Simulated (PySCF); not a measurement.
PySCF was given this input:
```python
from pyscf import gto, scf, dft

mol = gto.M(
    atom='''
S     0.008638   -0.007341    1.192886
C     0.002988    1.225833   -0.005095
C    -0.003171   -1.225678   -0.020136
C    -0.007387    0.715073   -1.261196
C    -0.010941   -0.699498   -1.269875
H     0.007731    2.253480    0.299008
H    -0.003601   -2.256990    0.271334
H    -0.012358    1.318248   -2.151350
H    -0.018915   -1.291672   -2.167363
''',
    basis='def2-sv(p)',
    charge=0,
    spin=0,
    verbose=4,
    max_memory=1800,
)

mf = dft.RKS(mol)
mf.xc = 'camb3lyp'
mf = mf.density_fit(auxbasis='def2-universal-jkfit')
mf.kernel()
```

Task: What does this run give for the HOMO-LUMO gap, total energy, number of basis functions, Mulliken (on the basis functions themselves) charges in atom order, dipole moment, HOMO energy?

Result: 
| Item | Value |
|---|---|
| HOMO-LUMO gap | 9.06 eV |
| total energy | -552.6730 Eh |
| number of basis functions | 82 |
| Mulliken (on the basis functions themselves) charges in atom order | S1 0.11, C2 -0.19, C3 -0.19, C4 -0.04, C5 -0.04, H6 0.10, H7 0.10, H8 0.07, H9 0.07 |
| dipole moment | 0.41 D |
| HOMO energy | -8.07 eV |
